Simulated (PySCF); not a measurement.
# Adiabatic ionisation energy: calculation against experiment

Computed at ωB97X-D3(BJ)/ma-def2-TZVP // PBE0-D3(BJ)/def2-SVP with PySCF (density fitting, grid level 2). Zero-point energies come from unscaled PBE0-D3(BJ)/def2-SVP harmonic frequencies.

| molecule | computed / eV | measured / eV | difference |
| --- | --- | --- | --- |
| `C[AsH2]` (CH5As) | 8.98 | 8.50 | 0.48 |
| cyclopentadiene, `C1=CCC=C1` (C5H6) | 8.32 | 8.57 | -0.25 |
| 3-fluorobenzonitrile, `N#Cc1cccc(F)c1` (C7H4FN) | 9.66 | 9.79 | -0.13 |
| `C1OCOCO1` (C3H6O3) | 9.74 | 10.30 | -0.56 |
| phosphorous nitride, `N#P` (NP) | 11.96 | 11.88 | 0.08 |

Measured values: NIST Chemistry WebBook, evaluated or the median of agreeing entries. Mean signed difference -0.07 eV, mean absolute 0.30 eV, over these rows.

methylarsine, 1,3,5-trioxane: the gap is larger than usual, and may come from another state, site, conformer or species, from an onset or band maximum that doesn't mark the energy named, from the functional or basis, or from an outlying measurement.

What do calculation and experiment give for chloroprene, `C=CC(=C)Cl` (C4H5Cl)?

Computed 8.95 eV, measured 8.83 eV.

Run times: 6 timed runs behind this (inputs of 2 to 13 atoms) needed 16 s to 38 min of wall time each (median 8.2 min), on one thread of various Arm Neoverse and Intel Xeon processors. The hosts were shared with other jobs, which can slow a run.
